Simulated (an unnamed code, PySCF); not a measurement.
C₅H₆O₂, SMILES [C@H]1(C)O[C@@H](C#C)O1. Atoms are numbered in the order given.

```xyz
13

C     -0.9524     2.6807     0.0000
C     -0.2021     1.7342     0.0001
C      0.7430     0.6013     0.0001
O      0.5166    -0.3482     1.0284
C      0.3114    -1.3159     0.0002
C     -1.0615    -1.9357     0.0002
O      0.5167    -0.3483    -1.0281
H     -1.6272     3.5196     0.0000
H      1.7828     0.9835     0.0001
H      1.1120    -2.0822     0.0002
H     -1.1861    -2.5647    -0.8946
H     -1.1861    -2.5647     0.8949
H     -1.8255    -1.1451     0.0001
```
Charge 0, spin multiplicity 1.

Geometry optimised at ωB97X-D3(BJ)/def2-SVP. The structure was generated by enumeration; whether it is a known compound was not checked.

Two levels are set side by side: PBE-D3(BJ)/def2-SVP (unnamed code) and ωB97X-D3(BJ)/def2-SVP (PySCF). Each level has its own optimised geometry; the coordinates shown are those of the second. Frequencies come from the Hessian of PySCF at each geometry. Differences are taken from unrounded values.

```json
[
 {"quantity": "mean bond length (Å)", "ωB97X-D3(BJ)": "1.267"},
 {"quantity": "bond C1–C2 (Å)", "ωB97X-D3(BJ)": "1.208"},
 {"quantity": "bond C2–C3 (Å)", "ωB97X-D3(BJ)": "1.475"},
 {"quantity": "bond C3–O4 (Å)", "ωB97X-D3(BJ)": "1.418"},
 {"quantity": "bond C3–O7 (Å)", "ωB97X-D3(BJ)": "1.418"},
 {"quantity": "bond O4–C5 (Å)", "ωB97X-D3(BJ)": "1.427"},
 {"quantity": "bond C5–C6 (Å)", "ωB97X-D3(BJ)": "1.506"},
 {"quantity": "bond C5–O7 (Å)", "ωB97X-D3(BJ)": "1.427"},
 {"quantity": "bond C1–H8 (Å)", "ωB97X-D3(BJ)": "1.077"},
 {"quantity": "bond C3–H9 (Å)", "ωB97X-D3(BJ)": "1.108"},
 {"quantity": "bond C5–H10 (Å)", "ωB97X-D3(BJ)": "1.108"},
 {"quantity": "bond C6–H11 (Å)", "ωB97X-D3(BJ)": "1.101"},
 {"quantity": "bond C6–H12 (Å)", "ωB97X-D3(BJ)": "1.101"},
 {"quantity": "bond C6–H13 (Å)", "ωB97X-D3(BJ)": "1.099"},
 {"quantity": "highest harmonic wavenumber (cm⁻¹)", "ωB97X-D3(BJ)": "3482"},
 {"quantity": "mean harmonic wavenumber (cm⁻¹)", "ωB97X-D3(BJ)": "1352"},
 {"quantity": "zero-point energy (kcal/mol)", "ωB97X-D3(BJ)": "63.79"}
]
```

What does PBE-D3(BJ) give, and how far is it from ωB97X-D3(BJ)? (Estimate from the structure and the level; the computed values follow.)


```
quantity                            PBE-D3(BJ)  PBE-D3(BJ) minus ωB97X-D3(BJ)
----------------------------------  ----------  -----------------------------
mean bond length (Å)                     1.276                          0.009
bond C1–C2 (Å)                           1.222                          0.014
bond C2–C3 (Å)                           1.466                         -0.009
bond C3–O4 (Å)                           1.434                          0.016
bond C3–O7 (Å)                           1.434                          0.016
bond O4–C5 (Å)                           1.438                          0.011
bond C5–C6 (Å)                           1.508                          0.002
bond C5–O7 (Å)                           1.438                          0.011
bond C1–H8 (Å)                           1.082                          0.005
bond C3–H9 (Å)                           1.121                          0.013
bond C5–H10 (Å)                          1.120                          0.012
bond C6–H11 (Å)                          1.109                          0.008
bond C6–H12 (Å)                          1.109                          0.008
bond C6–H13 (Å)                          1.107                          0.007
highest harmonic wavenumber (cm⁻¹)        3403                            -79
mean harmonic wavenumber (cm⁻¹)           1285                            -67
zero-point energy (kcal/mol)             60.64                          -3.15
```

Exact exchange shortens and stiffens bonds; PBE has none. Differences between two approximate levels are no errors against the true value.
